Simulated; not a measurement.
Task: Isoelectronic series with 2 electrons, all held in the configuration [He], which need not be the ground one along the series. Calculated with a radial shooting solver on a logarithmic mesh with Libxc functionals: scalar-relativistic Kohn-Sham, PBE, spin-unpolarised, spherical densities, point nucleus. Total energies (hartree) and orbital eigenvalues (eV):

| ion | E (hartree) | 1s |
|---|---|---|
| Ba54+ | -3241.3932 | -43226.87 |
| Sm60+ | -4021.4157 | -53729.03 |
| Tb63+ | -4448.9748 | -59488.72 |
| Er66+ | -4902.8626 | -65604.91 |
| Lu69+ | -5384.1974 | -72092.64 |
| W72+ | -5894.2358 | -78968.80 |
| Ir75+ | -6434.3945 | -86252.41 |
| Hg78+ | -7006.2778 | -93965.02 |
| Bi81+ | -7611.7107 | -102131.2 |
| Rn84+ | -8252.7818 | -110778.8 |
| Ac87+ | -8931.8965 | -119940.4 |
| U90+ | -9651.8455 | -129653.2 |
| Am93+ | -10415.8948 | -139961.1 |
| Cf96+ | -11227.9039 | -150915.9 |
| Md99+ | -12092.4869 | -162579.2 |
| Rf102+ | -13015.2336 | -175026.1 |
| Bh105+ | -14003.0242 | -188348.6 |
| Ds108+ | -15064.4883 | -202661.9 |

Estimate the row of Pr57+.

Result: E (hartree) -3619.1864; 1s -48312.41.

Cost: 19 timed runs behind this needed 0.02 to 2.7 s of wall time each (median 0.02 s), on one thread of Arm Neoverse V2. The hosts were shared with other jobs, which can slow a run.
